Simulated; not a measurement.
A geometry optimisation was started from the structure below. InF2, start shape: linear.

```xyz
3

In     0.0000     0.0000     0.0000
F      0.0000     0.0000     1.9958
F      0.0000     0.0000    -1.9958
```
Charge 0, spin multiplicity 2.

Task: What does the optimisation end at, by PBE-D3(BJ)/def2-TZVP with def2 ECPs, unrestricted?

Result: After 4 energy evaluations the energy has fallen by 0.36 kcal/mol and the intended bonds are there, in a shape that is linear. The end point (D∞h): saddle of order 2, 108i, 108i cm⁻¹. The lowest imaginary mode moves mainly F2, F3. The symmetry of the start probably held the run here.
Pushed off the saddle, the structure relaxes by a further 6.39 kcal/mol and now the bonds are those of the previous point, in a shape that is bent, 119° (now against before: sorted bond angles differing by up to 61°). The end point (C2v): minimum.

Final distances In1–F2 1.990 Å, In1–F3 1.990 Å; angles at In1 119°.

At the end point <S²> = 0.75. Spin–orbit coupling is left out, which matters for heavy atoms. Bonds are judged by distance (1.2 times the sum of covalent radii, 1.32 for bridging hydrogen, 1.5 where pieces are held stiffly; atoms across a flat four-ring of two O, N, S or halogen bridges, and doubly bridged s-block atoms, are not joined).
